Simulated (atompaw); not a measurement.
## Pseudopotential generation for tellurium (Te): PAW (atompaw), PBE, scalar-relativistic.

atompaw 4.2.0.5 input, output lines left out:

```
Te 52
GGA-PBE scalarrelativistic loggrid 1500 logderivrange -6 5 276
5 5 4 0 0 0
5 1 2
0 0 0
c
c
c
c
v
c
c
c
v
c
v
2
2.10 1.75 2.05 1.30
y
-2.1
n
y
-1.2
n
y
-0.65
n
custom rrkj gramschmidtortho sinc
bessel
2.10
2.05
2.10
2.10
1.30
2.10
```

All-electron outer shells of the reference configuration (PBE, scalar-relativistic, ld1.x):

```csv
shell,level (eV),outermost node (bohr),outermost maximum (bohr)
4p,-133.82,0.38,0.74
4d,-60.99,0.36,0.81
5s,-32.71,0.91,1.75
5p,-22.30,0.99,2.04
```

(1) Estimate the cutoffs (Ry, on a coarse ladder) from which the occupation-weighted sum of valence levels, in a spherical-Bessel basis at the reference potential, stays within 10 and 1 mRy of its value at 400 Ry.

(2) Does the potential have ghost states?

(3) Is the overlap operator S = 1 + Σ q|β⟩⟨β| positive definite (Bessel basis up to 400 Ry)?

(4) Which valence shell sets the plane-wave cutoff?

## Answers

(1) 90 Ry and 160 Ry.

(2) No extra level below or beside the all-electron valence levels (s, p, d, f tested).

(3) Yes: its lowest eigenvalue is 0.52 (s channel).

(4) 4d: its level needs 90 Ry to come within 1 mRy, against 8 Ry for 5s.

The atompaw run behind this needed 1.6 s of wall time on one thread (processor not recorded).
